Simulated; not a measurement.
C6H16N, charge +1, singlet, at a GFN2-xTB geometry. Base run: the program with PBE/3-21G.

Here is a job for the program.
Input:
```yaml
crystal:
  periodic: [false, false, false]
  atoms:
    - {symbol: C, position_ang: [0.07966608, 2.53945812, -0.62397730]}
    - {symbol: C, position_ang: [0.72364037, 1.16384148, -0.64783776]}
    - {symbol: N, position_ang: [0.04407923, 0.22019569, 0.28802546]}
    - {symbol: C, position_ang: [0.97308232, -0.82581326, 0.81552992]}
    - {symbol: C, position_ang: [1.53732912, -1.74827637, -0.25097342]}
    - {symbol: C, position_ang: [-1.20383891, -0.33740470, -0.30506635]}
    - {symbol: C, position_ang: [-2.09726399, -0.99955970, 0.72952877]}
    - {symbol: H, position_ang: [-0.95205469, 2.52097517, -0.96447010]}
    - {symbol: H, position_ang: [0.11429324, 2.97200033, 0.37388602]}
    - {symbol: H, position_ang: [0.62981460, 3.19979884, -1.28842082]}
    - {symbol: H, position_ang: [0.68908210, 0.73993426, -1.65206601]}
    - {symbol: H, position_ang: [1.76802563, 1.25252643, -0.34348648]}
    - {symbol: H, position_ang: [-0.24909751, 0.77698603, 1.10014315]}
    - {symbol: H, position_ang: [0.43376012, -1.41008803, 1.56208121]}
    - {symbol: H, position_ang: [1.79076023, -0.30707233, 1.32089242]}
    - {symbol: H, position_ang: [2.07034356, -1.20121882, -1.02282765]}
    - {symbol: H, position_ang: [0.76929016, -2.36133525, -0.71280999]}
    - {symbol: H, position_ang: [2.24585653, -2.42160807, 0.22390252]}
    - {symbol: H, position_ang: [-1.74455085, 0.48896055, -0.76849135]}
    - {symbol: H, position_ang: [-0.92628160, -1.04434651, -1.08679007]}
    - {symbol: H, position_ang: [-1.66809131, -1.91654541, 1.12255547]}
    - {symbol: H, position_ang: [-3.04259983, -1.25907720, 0.26110545]}
    - {symbol: H, position_ang: [-2.31279475, -0.32473327, 1.55539512]}
basis:
  gaussian:
    orbitals: 3-21G.json
hamiltonian:
  xc: pbe
total_charge: 1
```
The basis file holds 3-21G in the JSON format of the Basis Set Exchange.

The base run was repeated with changes; each row names its change, and settings that it needs were set with it.

| change | E (Eh) | core-seconds (rough) |
|---|---|---|
| base | -290.80505 | 8 |
| functional = PBE0-DH | -290.79452 | 8 |
| functional = B2PLYP | -290.73814 | 9 |
| functional = wB97X-V | -291.13628 | 20 |
| functional = blyp | -291.02544 | 10 |
| functional = b3lyp5 | -291.01347 | 7 |
| functional = wB97X | -291.14917 | 10 |
| functional = SVWN5 | -288.51754 | 6 |
| functional = hse06 | -290.84733 | 7 |
| functional = BHLYP | -291.02362 | 7 |
| functional = b3lyp; dispersion = d3bjatm | -291.25875 | 5 |
| functional = B2GP-PLYP | -290.62898 | 9 |
| functional = b3lyp | -291.22545 | 6 |

Totals shift with the method and basis; they matter in differences.
